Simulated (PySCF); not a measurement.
# Correlation energy of He (helium, neutral)

1s2, closed-shell 1S. All numbers are calculated (PySCF 2.14, the spin-free X2C one-electron Hamiltonian (Gaussian nucleus), in x2c-TZVPPall with one added diffuse shell each of s, p type (4s3p1d, 18 functions)). Frozen: nothing; 2 electrons correlated.

With two correlated electrons CCSD is exact within the correlated space (frozen core and kept virtual orbitals).

| level | correlation energy (mhartree) |
| --- | --- |
| CCSD | -39.24 |

Diagnostics: T1 = 0.0016, D1 = 0.0022, largest double amplitude 0.043.

Cost of the coupled-cluster step: roughly 0.11 core-seconds, for 2 correlated electrons.

Iterations:

```
CC2 = 0
CCSD nocc = 1, nmo = 18
frozen orbitals []
max_cycle = 100
direct = 0
conv_tol = 1e-08
conv_tol_normt = 1e-06
diis_space = 8
diis_start_cycle = 0
Init t2, MP2 energy = -2.89347672032653  E_corr(MP2) -0.033370394837728
Init E_corr(CCSD) = -0.0333703948377289
cycle = 1  E_corr(CCSD) = -0.0380707091116919  dE = -0.00470031427  norm(t1,t2) = 0.0117542
cycle = 2  E_corr(CCSD) = -0.0389733628747558  dE = -0.000902653763  norm(t1,t2) = 0.00282049
cycle = 3  E_corr(CCSD) = -0.0392464763733222  dE = -0.000273113499  norm(t1,t2) = 0.000825388
cycle = 4  E_corr(CCSD) = -0.0392389961242964  dE = 7.48024903e-06  norm(t1,t2) = 0.00011357
cycle = 5  E_corr(CCSD) = -0.0392385812415657  dE = 4.14882731e-07  norm(t1,t2) = 7.95946e-06
cycle = 6  E_corr(CCSD) = -0.0392387099435461  dE = -1.2870198e-07  norm(t1,t2) = 1.54686e-06
cycle = 7  E_corr(CCSD) = -0.0392387229428454  dE = -1.29992993e-08  norm(t1,t2) = 1.17685e-07
cycle = 8  E_corr(CCSD) = -0.0392387227953242  dE = 1.47521224e-10  norm(t1,t2) = 8.52143e-09
CCSD converged
E(CCSD) = -2.899345048284123  E_corr = -0.03923872279532415
```
